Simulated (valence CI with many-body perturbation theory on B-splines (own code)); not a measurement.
**Which ion has this spectrum?**

A relativistic CI+MBPT calculation for an atom or ion with 16 electrons gives these levels (× 10³ cm⁻¹):

```tsv
J	Parity	E	g
2	even	0.00	1.31
0	even	244.11	
2	odd	2887.4	1.03
3	odd	2995.1	1.05
1	odd	3000.6	1.06
0	odd	3004.8	
4	odd	5764.9	1.23
2	odd	5879.5	1.20
2	even	5902.4	0.76
3	odd	6084.6	1.21
0	even	6222.6	
1	odd	6233.0	1.06
3	even	8853.9	1.06
2	even	8985.3	1.15
```

The energies are calculated, and their last digits are not significant.

(1) Which is it?
A. Fm84+
B. Md85+
C. No86+
D. Db89+

## Answers

(1) C. No86+, ground level (3s^2 3p1/2^2 3p3/2^2) J=2.

Cost: the run behind this took 6.2 min of wall time on one thread of Intel Xeon at 2.3 GHz. The host was shared with other jobs, which can slow a run.
